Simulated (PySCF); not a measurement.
H₃ClSi, charge -1, doublet, at the geometry of the source list (a state made from the parent by changing its charge; the spin is typed, not shown lowest) (in this run its highest filled SCF level lies above zero, so its values depend strongly on the basis, on diffuse functions most of all); PySCF with DF-MP2/aug-cc-pVDZ.

A correct input:

Input for PySCF:
```python
from pyscf import gto, scf, mp

mol = gto.Mole()
mol.atom = '''
    Si   -0.130900   -0.003400   -0.007200
    Cl    1.877000    0.053000    0.070000
    H    -0.518900   -0.985400   -1.013100
    H    -0.606400    1.328000   -0.360200
    H    -0.620800   -0.392200    1.310500
'''
mol.basis = 'aug-cc-pvdz'
mol.charge = -1
mol.spin = 1
mol.verbose = 4
mol.build()

mf = scf.UHF(mol)
mf = mf.density_fit(auxbasis='def2-universal-jkfit')
mf.kernel()

pt = mp.MP2(mf, frozen=10)
pt.kernel()
print('E(MP2) = %.10f' % pt.e_tot)
```

It converges to -750.44074 Eh.

Edit:
```diff
-pt = mp.MP2(mf, frozen=10)
-pt.kernel()
+pt = mp.MP2(mf)
+pt.kernel(10)
 print('E(MP2) = %.10f' % pt.e_tot)
```

**Question.** What does the program do after this edit?

**Answer.** The core count was passed to kernel() in place of the constructor. The run ends without an error, but with the wrong result: -750.45811 Eh against -750.44074 Eh for the correct input (-10.90 kcal/mol). Signs: MP2 correlation energy -0.2852 Eh in place of -0.2678 Eh.

Edit:
```diff
-pt = mp.MP2(mf, frozen=10)
+pt = mp.MP2(mf)
 pt.kernel()
```

**Question.** Predict the outcome of the edited job.

**Answer.** frozen was left out, so core electrons are correlated in a valence basis. The run ends without an error, but with the wrong result: -750.45811 Eh against -750.44074 Eh for the correct input (-10.90 kcal/mol). Signs: MP2 correlation energy -0.2852 Eh in place of -0.2678 Eh.

Edit:
```diff
-pt = mp.MP2(mf, frozen=10)
+pt = mp.MP2(mf, frozen=[1, 2, 3, 4, 5, 6, 7, 8, 9, 10])
 pt.kernel()
```

**Question.** What does the program do after this edit?

**Answer.** The frozen orbitals were listed from 1, but PySCF counts from 0. The run ends without an error, but with the wrong result: -750.40541 Eh against -750.44074 Eh for the correct input (22.17 kcal/mol). Signs: MP2 correlation energy -0.2324 Eh in place of -0.2678 Eh.

Edit:
```diff
 pt.kernel()
-print('E(MP2) = %.10f' % pt.e_tot)
+print('E(MP2) = %.10f' % pt.e_corr)
```

**Question.** Predict the outcome of the edited job.

**Answer.** pt.e_corr was printed as the total energy. The run ends without an error and prints the correlation energy, -0.26778 Eh, under the name of the total, which is -750.44074 Eh.
